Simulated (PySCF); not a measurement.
**Radial density of Ds⁸⁵⁺ (darmstadtium, charge +85)**

UHF, [Ar] 3d7, high-spin 4F determinant. Calculation: PySCF 2.14, in an even-tempered Gaussian basis (16 s from 32 bohr⁻², ratio 2.5; 10 p from 42 bohr⁻², ratio 2.5; 7 d from 42 bohr⁻², ratio 2.5; 4 f from 160 bohr⁻², ratio 2.7; 3 g from 240 bohr⁻², ratio 2.7); no relativity, point nucleus.

| r (bohr) | 4πr²ρ (e/bohr) | 4πr²(ρα − ρβ) |
| --- | --- | --- |
| 0.000235 | 0.6317 | 0.0000 |
| 0.000395 | 1.725 | 0.0000 |
| 0.000664 | 4.601 | -0.0001 |
| 0.00112 | 11.78 | -0.0001 |
| 0.00188 | 28.20 | -0.0004 |
| 0.00316 | 60.24 | -0.0007 |
| 0.00532 | 106.7 | -0.0010 |
| 0.00894 | 140.9 | 0.0050 |
| 0.0150 | 134.4 | 0.1011 |
| 0.0253 | 151.6 | 1.1497 |
| 0.0426 | 194.3 | 7.9801 |
| 0.0716 | 138.7 | 25.8730 |
| 0.120 | 140.1 | 24.2961 |
| 0.202 | 24.24 | 2.9056 |
| 0.341 | 0.1997 | 0.0209 |

A non-relativistic calculation at this Z misses sizeable relativistic shifts. Spin-orbit coupling is strong in this species (close to jj coupling), so the high-spin LS determinant is a model state, not a physical level.
